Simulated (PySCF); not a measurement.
# What went wrong, or what changed?

The sound run of Dy(CN)3 (singlet in the valence; each metal's 4f electrons, 9 of them, lie in its core potential, out of spins and levels) uses PySCF 2.14.0, RKS TPSS, Dy lcecp-1-SVP with ECP55, C def2-SVP, N def2-SVP; non-relativistic Hamiltonian with scalar-relativistic core potentials where named; density fitting; no spin-orbit coupling, grid (50, 194), threshold 1e-8 and 55 cycles at the relaxed geometry:
```xyz
7

Dy    0.0000    0.0000    0.0000
C     2.3556    0.0000    0.0000
N     3.5333    0.0000    0.0000
C    -1.1778    2.0400    0.0000
N    -1.7667    3.0599    0.0000
C    -1.1778   -2.0400    0.0000
N    -1.7666   -3.0600    0.0000
```
This run, with dm0 from free metal ions and neutral atoms, differs:

```python
mol = gto.M(atom='''
Dy    -0.00000     0.00000    -0.00000
C      2.35563     0.00002    -0.00000
N      3.53334     0.00004    -0.00000
C     -0.55001     0.95262     0.00000
N     -1.76670     3.05994     0.00000
C     -1.17780    -2.04005    -0.00000
N     -1.76664    -3.05998    -0.00000''',
    basis={'Dy': 'lcecp-1-SVP', 'C': 'def2-SVP', 'N': 'def2-SVP'},
    ecp={'Dy': 'lcecp-1-SVP'},
    charge=0, spin=0)
mf = dft.RKS(mol, xc='TPSS')
mf.grids.atom_grid = (50, 194)  # f atoms: unpruned, at least (60, 302)
mf = mf.density_fit()  # fitting sets: Dy AutoAux, C def2-universal-JKFIT, N def2-universal-JKFIT
mf.conv_tol = 1e-08; mf.max_cycle = 66
mf.kernel(dm0)
```

Task: What was changed, and how did it end?

Result: One atom was put far too close to the first. The SCF did not converge. The cycle limit differs too. These settings are unsound on purpose: the numbers aren't the compound's.
```
init E= -318.873535917848
cycle= 1 E= -310.176733526071  delta_E=  8.7  |g|= 2.04  |ddm|= 5.08
cycle= 2 E= -277.441544464023  delta_E= 32.7  |g|= 5.86  |ddm|= 12.5
cycle= 3 E= -307.224582003363  delta_E= -29.8  |g|= 3.71  |ddm|=   11
cycle= 4 E= -309.618898377437  delta_E= -2.39  |g|= 2.79  |ddm|=  2.7
cycle= 5 E= -309.395326039445  delta_E= 0.224  |g|= 2.74  |ddm|= 2.33
...
cycle= 63 E= -308.487674600648  delta_E= -6.22  |g|= 2.87  |ddm|= 4.67
cycle= 64 E= -313.486796336992  delta_E=   -5  |g|= 0.628  |ddm|= 2.83
cycle= 65 E= -310.104524461563  delta_E= 3.38  |g|= 2.56  |ddm|= 3.14
cycle= 66 E= -309.592809776916  delta_E= 0.512  |g|= 2.66  |ddm|= 1.76
SCF not converged.
```

Run from Python with OMP_NUM_THREADS=2; the lines above give its settings.
It took 24 s on 2 threads of Arm Neoverse V2, with other jobs on the host.

No frequency check is given that shows the relaxed geometry to be a minimum. An lcecp potential fixes the number of 4f electrons, so in runs with it no electron can move into or out of that shell.
